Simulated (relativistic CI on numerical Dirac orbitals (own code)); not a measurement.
Cm⁵⁺ (5f5) in a crystal field

Calculated by Dirac-Coulomb-Breit CI, separate exchange-only KLI orbitals for each configuration, a model potential for QED, one configuration in a parametric crystal field, unscaled Slater integrals (own radial code). With so little scaling, terms lie 10 to 35 % too far apart, which can change the order of excited levels.

Field parameters in Wybourne normalisation. The field is a parameter set, without covalency.

S is read from ⟨S²⟩ = S(S + 1).

Powder χT (cm³ K mol⁻¹) by Van Vleck's formula, with temperature-independent terms:

```tsv
Field	2 K	5 K	10 K	20 K	50 K	100 K	200 K	300 K
D3d, B20 = 6630, B40 = -7880, B43 = 5040, B60 = -1650, B63 = -1060, B66 = 580 cm⁻¹	0.062	0.0628	0.064	0.0665	0.0739	0.0863	0.111	0.137
D4h, B20 = -40, B40 = 2130, B44 = -4640, B60 = -2590, B64 = -3430 cm⁻¹	0.0205	0.0298	0.0453	0.0764	0.136	0.166	0.19	0.207
```

Problem. For D4h, B20 = -40, B40 = 2130, B44 = -4640, B60 = -2590, B64 = -3430 cm⁻¹: what effective moment follows at 300 K?

Solution. μ_eff = √(8χT) = 1.29 μB. The LS value g√(J(J + 1)) of the free ion's ⁶H°5/2 level is 0.85 μB. The level holds only 72 % of that term, so intermediate coupling accounts for much of any difference.
